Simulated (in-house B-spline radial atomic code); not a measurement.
# Relativistic contraction of the 7s shell in 1+ ions

Computed with a B-spline radial code for spherical atoms: non-relativistic Hartree-Fock (point nucleus) and Dirac-Hartree-Fock (finite nucleus), averages of the listed configurations; Dirac values are occupation-weighted means over j unless j is named.

| ion | configuration | <r>(7s) NR (bohr) | <r>(7s) Dirac (bohr) | contraction (%) |
| --- | --- | --- | --- | --- |
| Ra+ | [Rn] 7s1 | 4.989 | 4.516 | 9.5 |
| Ac+ | [Rn] 7s2 | 4.521 | 4.11 | 9.1 |
| Th+ | [Rn] 6d1 7s2 | 4.324 | 3.878 | 10.3 |
| Pa+ | [Rn] 5f2 7s2 | 4.399 | 3.942 | 10.4 |
| U+ | [Rn] 5f3 7s2 | 4.347 | 3.874 | 10.9 |
| Np+ | [Rn] 5f4 6d1 7s1 | 4.5 | 3.899 | 13.3 |
| Pu+ | [Rn] 5f6 7s1 | 4.625 | 4.006 | 13.4 |
| Am+ | [Rn] 5f7 7s1 | 4.583 | ? | ? |
| Cm+ | [Rn] 5f7 7s2 | 4.174 | 3.648 | 12.6 |
| Bk+ | [Rn] 5f9 7s1 | 4.504 | 3.847 | 14.6 |
| Cf+ | [Rn] 5f10 7s1 | 4.468 | 3.797 | 15.0 |
| Es+ | [Rn] 5f11 7s1 | 4.433 | 3.748 | 15.4 |
| Fm+ | [Rn] 5f12 7s1 | 4.399 | 3.701 | 15.9 |
| Md+ | [Rn] 5f13 7s1 | 4.367 | 3.654 | 16.3 |
| No+ | [Rn] 5f14 7s1 | 4.336 | 3.607 | 16.8 |
| Lr+ | [Rn] 5f14 7s2 | 3.945 | 3.325 | 15.7 |
| Rf+ | [Rn] 5f14 6d1 7s2 | 3.802 | 3.154 | 17.1 |
| Db+ | [Rn] 5f14 6d2 7s2 | 3.682 | ? | ? |
| Sg+ | [Rn] 5f14 6d3 7s2 | 3.578 | 2.886 | 19.3 |
| Bh+ | [Rn] 5f14 6d4 7s2 | 3.487 | 2.776 | 20.4 |
| Hs+ | [Rn] 5f14 6d5 7s2 | 3.405 | ? | ? |

(1) What does relativity do to 7s in Am+?

(2) What does relativity do to 7s in Db+?

(3) What does relativity do to 7s in Hs+?

(4) Where among these is the contraction largest?

Results:

(1) It contracts to 3.951 bohr, by 13.8 %.

(2) It contracts to 3.011 bohr, by 18.2 %.

(3) It contracts to 2.676 bohr, by 21.4 %.

(4) At Hs+.

Cost: 42 timed runs behind this took 0.11 to 3.6 s of wall time each (median 0.99 s), on one thread (processor not recorded).
